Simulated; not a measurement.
```yaml
crystal:
  periodic: [false, false, false]
  atoms:
    - {symbol: Sn, position_ang: [-0.991123, 0.342677, -2.289177]}
    - {symbol: Sn, position_ang: [-0.278711, -1.846325, 1.697493]}
    - {symbol: Sn, position_ang: [2.405114, -0.382177, -0.641800]}
    - {symbol: Sn, position_ang: [-1.135591, 1.885993, 1.234456]}
    - {symbol: Se, position_ang: [-2.223546, -0.361632, 0.198085]}
    - {symbol: Se, position_ang: [1.233164, 0.389303, 1.854813]}
    - {symbol: Se, position_ang: [0.249308, -1.949966, -1.119671]}
    - {symbol: Se, position_ang: [0.741383, 1.922117, -0.934200]}
basis:
  gaussian: {orbitals: def2-TZVP, initial_orbitals: start.molden}
magnetization: {spin_polarized: true, initial_magnetization: 4}
hamiltonian: {xc: pbe0, dispersion: d4}
scf: {omitted_lower_state_checks: [starts]}
output: {orbitals: {seedname: orbitals}}
```

The file start.molden holds the orbitals of an earlier run on this structure, at another level or in another basis.

```sh
$ dft run in.yaml --threads 4 --pin off --events-out ev --progress --plain --max-ram 6963MiB
```

Q: Does this run fit into the memory that it is given?

A: No. It has 392 basis functions, and the program plans for 8 GiB where 7 GiB are given.

Time and hardware: the PBE0-D4/def2-TZVP single point behind this (8 atoms in its input) lasted 9 s of wall time on 4 threads of Arm Neoverse V1. The host was shared, and the program was a development build.
